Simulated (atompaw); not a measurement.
# PBE PAW (atompaw) dataset for Nb (Z = 41), scalar-relativistic all-electron reference.

Input for atompaw 4.2.0.5:

```
Nb 41
GGA-PBE scalarrelativistic loggrid 1500 logderivrange -2 5 176
5 5 4 0 0 0
5 0 0.75
5 1 0.25
4 2 4
0 0 0
c
c
c
c
v
c
c
c
v
c
v
2
3.00 2.40 1.95 2.45
y
1.75
n
y
0.45
n
y
0.35
n
custom rrkj gramschmidtortho sinc
3 0 troulliermartins
2.50
3.00
3.00
3.00
2.50
3.00
PWSCFOUT
UPFDX 0.0125d0 UPFXMIN -7.d0 UPFZMESH 41.d0
END
```

Command:

```bash
atompaw < Nb.input > Nb.log
```

Resulting log (summary file):

```
[... start of the log left out ...]
   Valence                  :     -242.48169092391188

 PAW parameters:
       lmax =            2
         rc =    3.0227674302038152
        irc =         1118
   rc_shape =    2.4186176386918805
    rc_vloc =    1.9518770362958611
    rc_core =    2.4604600447285598
   Vloc: Norm-conserving Troullier-Martins with l= 3;e=   0.0000E+00
   Projector type: RRKJ pseudization + Gram-Schmidt ortho.
   Sinc^2 compensation charge shape zeroed at   2.4186E+00

 Number of basis functions     6
 No.   n  nodes  l      Energy         Cp coeff         Occ
  1    5    4    0   -0.3087221E+00  0.1000000E+01  0.7500000E+00
  2  999    5    0    0.1750000E+01  0.2196150E+00  0.0000000E+00
  3    5    3    1   -0.9493489E-01  0.1000000E+01  0.2500000E+00
  4  999    4    1    0.4500000E+00  0.1274344E-01  0.0000000E+00
  5    4    1    2   -0.2455217E+00  0.1000000E+01  0.4000000E+01
  6  999    2    2    0.3500000E+00 -0.3819724E+01  0.0000000E+00

 Eigenvalues of overlap operator (in the basis of projectors):
    1       -7.67021219E-02
    2        2.48590059E-02
    3        3.22342599E+00
    4        1.05486646E+01
    5        4.53748854E+01
    6        6.13780330E+04

The overlap operator has at least one negative eigenvalue!
It might be not positive definite...
Program is stopping.
This probably means that your projectors are too similar
or that your PAW basis is incomplete.
Advice: try to change your input parameters (f.i. : reference energies).
```

The run stopped because the overlap operator built from these waves and projectors is not positive definite.

The run took about 11 s on one core of a shared server CPU.
